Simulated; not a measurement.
Values are calculated unless marked as measured or tabulated.
Species: the fermium ion Fm1.5+. Configuration: [Hg] 5f(up 6, down 6) 7s(up 0.5, down 0.5) 6p(up 2.75, down 2.75) (fractional occupations, a model configuration). Code: a radial shooting solver on a logarithmic mesh with Libxc functionals. Model: scalar-relativistic Kohn-Sham, r2SCAN, spin-polarised, spherical densities, finite nucleus; meta-GGA in the generalised Kohn-Sham scheme; Fermi nuclear charge, rms radius 5.89 fm (estimated from 0.836 A^(1/3) + 0.57 fm).

X-ray form factor f0, the Fourier transform of the density (f0(0) = 98.5):

| sin(theta)/lambda (1/angstrom) | f0 (electrons) |
|---|---|
| 0.05 | 97.376 |
| 0.1 | 94.368 |
| 0.15 | 90.215 |
| 0.2 | 85.533 |
| 0.25 | 80.711 |
| 0.3 | 76.000 |
| 0.4 | 67.477 |
| 0.5 | 60.416 |
| 0.6 | 54.626 |
| 0.8 | 45.713 |
| 1 | 39.151 |
| 1.25 | 32.921 |
| 1.5 | 27.900 |
| 2 | 20.248 |

The calculation behind this took 0.44 s on one thread (processor not recorded).
